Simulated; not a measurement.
Computed with an electronic-structure code on PBE0-D4/def2-TZVP structures; ΔE is electronic, products minus reactants. CCSD(T)/CBS is the MP2 limit (def2-TZVPP, def2-QZVPP) plus CCSD(T) − MP2 in def2-TZVPP, frozen cores. Functionals use def2-TZVPP. For Ge outer-core shells are correlated without core-valence functions, which leaves a few kJ/mol of doubt a bond. Scalar relativity is left out up to krypton. One conformer a species, not always the lowest.

Consider the ligand exchange at the Si–N bond: `OC(F)=C=N[SiH3]` + `[OH][Ge][OH]` → `[OH][Ge][O][SiH3]` + `N=C=C(O)F`.

Is it downhill or uphill in electronic energy at CCSD(T)/CBS, and by how much? (Best estimate.)

The program gave: Downhill: ΔE = -0.61 eV.

What do these levels give: PBE-D4, r2SCAN-D4, PBE0-D4, ωB97X-V, ωB97M-V, HF/def2-TZVPP, MP2/def2-TZVPP, SCS-MP2/def2-TZVPP, CCSD/def2-TZVPP, CCSD(T)/def2-TZVPP, MP2/def2-QZVPP, CCSD/CBS(def2)? (Estimate.)

The calculation gave: PBE-D4 -0.52, r2SCAN-D4 -0.59, PBE0-D4 -0.56, ωB97X-V -0.59, ωB97M-V -0.59, HF/def2-TZVPP -0.67, MP2/def2-TZVPP -0.58, SCS-MP2/def2-TZVPP -0.61, CCSD/def2-TZVPP -0.64, CCSD(T)/def2-TZVPP -0.63, MP2/def2-QZVPP -0.57, CCSD/CBS(def2) -0.62 eV.

Largest T1 diagnostic among the species: 0.015.

From PBE to PBE0 (25 % exact exchange), in def2-TZVPP and without D4, ΔE moves by −0.03 eV. In def2-TZVPP, CCSD(T) changes the Hartree–Fock value by +0.04 eV (the triples alone add +0.01 eV) and MP2 changes it by +0.08 eV.

Wall times of runs on species here (5 to 10 atoms): PBE-D4/def2-TZVPP single point (4 runs), 1.2 to 2.2 s each; wB97X-V/def2-TZVPP single point (4 runs), 3.5 to 7 s each; MP2/def2-QZVPP single point (4 runs), 8 to 18 s each; PBE0-D4/def2-TZVP vibrational analysis (3 runs), 34 to 87 s each. They ran on 2 to 4 threads of Arm Neoverse V1 or Arm Neoverse V2 (where recorded). Some hosts were shared, and the program was a development build.
